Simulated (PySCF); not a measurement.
Ga(F)2(OH)(SH2) (F₂GaH₃OS), SMILES S.[OH][Ga]([F])[F] (of its parts, which are bonded in the computed structure), neutral, multiplicity 1.

Geometry: PBE0-D3(BJ)/def2-SVP. The values are those of a single conformer.

Two levels are set side by side: PBE/def2-TZVP (PySCF) and r2SCAN/def2-TZVP (PySCF). Same geometry, gas phase. Differences are taken from unrounded values.

| quantity | r2SCAN |
|---|---|
| orbital gap (eV) | 5.97 |
| highest occupied level (eV) | -7.54 |
| lowest empty level (eV) | -1.57 |
| dipole moment (D) | 3.90 |
| mean polarisability (bohr³) | 48.2 |

**Question.** What does PBE give, and how far is it from r2SCAN? (The exact figures need the calculation; the answer reports its results.)

**Answer.** 
| quantity | PBE | PBE minus r2SCAN |
|---|---|---|
| orbital gap (eV) | 5.33 | -0.64 |
| highest occupied level (eV) | -7.16 | 0.39 |
| lowest empty level (eV) | -1.82 | -0.25 |
| dipole moment (D) | 3.84 | -0.06 |
| mean polarisability (bohr³) | 50.3 | 2.1 |

Rough cost on one machine, each run with all the roots and properties that it gave: r2SCAN against PBE about 3 times.
